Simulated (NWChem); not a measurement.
|  | SMILES | formula | geometry optimised at |
|---|---|---|---|
| A | FBS | BH2SF | PBE-D3(BJ)/def2-SVP |
| B | Cl[Si](Cl)(Cl)[GeH3] | GeSiH3Cl3 | PBE0/def2-SVP |
| C | CBF | CH4BF | PBE0/def2-SVP |
| D | [Cl][GaH2] | GaH2Cl | B3LYP/6-31G* (spherical d) |

### Question
Rank by static isotropic polarisability, lowest first, as NWChem gives it at PBE0/aug-cc-pVDZ. Flexible species stand in one conformer each, which need not be the lowest.

### Answer
C (29.2 bohr³), A (36.9 bohr³), D (44.0 bohr³), B (100.1 bohr³)
